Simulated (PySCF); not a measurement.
Computed properties of Ga(H)2(iPr) (C₃H₉Ga), SMILES C[CH]([GaH2])C

Ga(H)2(iPr) (C₃H₉Ga), SMILES C[CH](C)[GaH2]. The structure is a stationary point at B3LYP-D3(BJ)/def2-SVP. The structure was generated by enumeration; whether it is a known compound was not checked. One conformer was computed; it need not be the lowest. All values are computed for the isolated molecule unless a solvent is named; none is compared with measurement here.

**Structure.** The optimised structure has Cs symmetry. All 33 harmonic modes at B3LYP-D3(BJ)/def2-SVP (PySCF) are real, so it is a minimum. With heavy atoms numbered as in [GaH2:1][CH:4]([CH3:5])[CH3:6], the shortest bond between them is C4–C6 at 1.534 Å and the longest Ga1–C4 at 2.000 Å.

**Vibrations.** The strongest infrared lines (harmonic, unscaled, degenerate partners summed) lie at 1915 cm⁻¹ (279 km/mol, H 98 %), 752 cm⁻¹ (210 km/mol, H 98 %), 1911 cm⁻¹ (171 km/mol, H 99 %). The softest mode is at 48 cm⁻¹ and the zero-point energy is 65.8 kcal/mol.

**Electronic structure.** r2SCAN/def2-TZVP (PySCF) places the frontier levels at -6.24 and -1.97 eV, a gap of 4.27 eV, and gives a dipole moment of 0.76 D and a mean polarisability of 68.6 bohr³. PBE/def2-TZVP (PySCF) at the same geometry gives -6.02 and -2.27 eV, so its gap is 0.52 eV narrower. An orbital gap is neither the optical nor the fundamental gap.

**Excitations.** TDA-CAM-B3LYP/def2-SVPD (PySCF) has S1 at 4.42 eV (281 nm, f = 0.002, dark); the most intense of the 10 singlets computed lies at 7.49 eV (f = 0.31). T1 (TDA) is at 4.07 eV, 0.35 eV under S1. TDA-PBE/def2-SVPD (PySCF) puts S1 at 3.88 eV. No vertical singlet excitation falls in the visible range (under 3.1 eV).

**NMR.** GIAO shifts at B3LYP/pcSseg-1 (PySCF) (non-relativistic, atoms alike by connectivity averaged): ¹³C from 24.8 to 33.9 ppm against TMS; ¹H from 1.0 to 6.7 ppm against TMS.
